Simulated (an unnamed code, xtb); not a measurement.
Ranking isomers of CHF2OSi+

4 gas-phase structures of CHF2OSi+, found in a search over its isomers (lower ones may exist). Each was relaxed with GFN2-xTB:

A. `O=C[Si+](F)F`, a singlet
B. `FC(F)[O+]=[Si]`, a singlet
C. a singlet given by its coordinates
D. a singlet given by its coordinates

D (Å):

| atom | x (Å) | y (Å) | z (Å) |
| --- | --- | --- | --- |
| C | -2.3823 | 0.0272 | 0.0176 |
| F | -0.8202 | -2.1185 | 0.5440 |
| F | -0.4731 | -0.9196 | -1.6521 |
| O | -3.4110 | 0.4126 | 0.0666 |
| Si | -0.4797 | -0.7336 | -0.0987 |
| H | 0.4325 | 0.1663 | 0.5360 |

Close contacts (Å): C1–O4 1.10, C1–Si5 2.05, F2–Si5 1.56, F3–Si5 1.56, Si5–H6 1.43.

C (Å):

```yaml
atoms:
  - { symbol: C, position_ang: [-0.2332, 0.3273, 0.0277] }
  - { symbol: F, position_ang: [0.4323, -0.3523, 0.8955] }
  - { symbol: F, position_ang: [-0.0210, -1.3049, -3.0548] }
  - { symbol: O, position_ang: [-0.5814, -0.1753, -1.0177] }
  - { symbol: Si, position_ang: [-1.1790, -1.5546, -2.0169] }
  - { symbol: H, position_ang: [-0.4369, 1.3647, 0.3288] }
```

Close contacts (Å): C1–F2 1.29, C1–O4 1.21, F3–Si5 1.57, O4–Si5 1.81, C1–H6 1.10.

Estimate their order in r2SCAN-D4/def2-SVP energy at these geometries, lowest first.

Calculated order at r2SCAN-D4/def2-SVP: D (0.000), C (1.079), A (1.395), B (1.953) eV.

Energies above the lowest of each column, in eV; the last columns are at PBE0-D3(BJ)/def2-SVP geometries and were run for some of them only (a dash: not run or not comparable):

| structure | GFN2-xTB | HF/STO-3G | r2SCAN-D4/def2-SVP | PBE0-D3(BJ)/def2-SVP | CCSD(T)/def2-SVP + ΔMP2/def2-TZVPP |
| --- | --- | --- | --- | --- | --- |
| D | 0.000 | 0.547 | 0.000 | 0.000 | 0.000 |
| C | 0.607 | 0.252 | 1.079 | 0.857 | 1.662 |
| A | 0.813 | 2.090 | 1.395 | 1.315 | 1.715 |
| B | 0.666 | 0.000 | 1.953 | – | – |

CCSD(T)/def2-SVP + ΔMP2/def2-TZVPP puts D lowest of those it was run on; HF/STO-3G picks B. Flexible structures stand in one conformer each, not always the lowest. Frequencies (PBE0-D3(BJ)/def2-SVP) were run for A, C, D alone. The ΔMP2 step shifts differences by up to 0.435 eV, which makes them less sure. ΔMP2 is the change of the MP2 energy from the smaller to the larger basis.

Over these structures GFN2-xTB departs from r2SCAN-D4/def2-SVP by 0.351 eV on average once a common shift is removed. The r2SCAN-D4/def2-SVP energy: about 2 s on a shared host (unnamed code).

Hardware used for the timed runs behind this: one thread of Arm Neoverse V1. The machines were shared, and the unnamed code was a development build.
